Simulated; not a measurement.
`[CH3][In]([NH2])[TeH]` and `[CH3][In]([NH2])[NH2]` differ in one atom or group.

PBE0-D4/def2-TZVP geometries, multiplicity 1. Each molecule was computed in one conformer, which needn't be the lowest.

Elements past krypton have def2 core potentials.

```csv
property,`[CH3][In]([NH2])[TeH]`
zero-point energy (PBE0-D4/def2-TZVP) / kJ/mol,176.6
HOMO–LUMO gap (B3LYP/def2-TZVPP) / eV,5.02
"ideal-gas entropy at 298 K and 1 bar (rigid rotor, harmonic PBE0-D4/def2-TZVP) / J/(mol·K)",409
LUMO energy (PBE0/def2-TZVPP) / eV,-0.81
size of the dipole moment (ωB97M-V/def2-TZVPP) / D,1.97
size of the dipole moment (PBE/def2-TZVPP) / D,1.86
```

Q: What does the change do to each property? (An estimate is asked.)

A: Computed: 
| property | `[CH3][In]([NH2])[NH2]` | shift |
| --- | --- | --- |
| zero-point energy (PBE0-D4/def2-TZVP) / kJ/mol | 223.2 | 46.6 |
| HOMO–LUMO gap (B3LYP/def2-TZVPP) / eV | 5.54 | 0.52 |
| ideal-gas entropy at 298 K and 1 bar (rigid rotor, harmonic PBE0-D4/def2-TZVP) / J/(mol·K) | 381 | -28 |
| LUMO energy (PBE0/def2-TZVPP) / eV | -0.37 | 0.44 |
| size of the dipole moment (ωB97M-V/def2-TZVPP) / D | 1.70 | -0.27 |
| size of the dipole moment (PBE/def2-TZVPP) / D | 1.50 | -0.36 |

With PBE0 the HOMO falls by 0.13 eV and the LUMO rises by 0.44 eV, so the gap widens by about 0.57 eV. PBE moves the HOMO by 0.17 eV and ωB97M-V by -0.44 eV. The zero-point energy changes by 46.6 kJ/mol with +3 modes. Dipoles are sizes alone; their direction can turn. Modes under 60 cm⁻¹, often nearly free rotors, make the harmonic entropy too high.

B3LYP here is the variant with VWN-RPA as its local correlation; programs differ in this.

Spin–orbit coupling is left out; it splits and shifts lone-pair levels of the heavy atoms by tenths of an eV.

Positive LUMOs are unbound, so they and the gaps depend on the basis.

Wall-clock times of runs on species here (10 to 11 atoms): PBE0-D4/def2-TZVPP single point (2 runs), 4.2 to 9 s each on 2 to 4 threads; B97M-V/def2-TZVPP single point (2 runs), 14 to 16 s each on 2 to 4 threads; PBE0-D4/def2-TZVP relaxation (2 runs), 32 to 85 s each on 2 to 4 threads, plus one NVIDIA H100 GPU for one of the runs; PBE0-D4/def2-TZVP vibrational analysis (2 runs), 2.3 to 3.9 min each on 2 to 4 threads, plus one NVIDIA H100 GPU for one of the runs. The processor was AMD EPYC 7R13 (where recorded). Some hosts and some GPUs were shared with other jobs. The program was a development build.
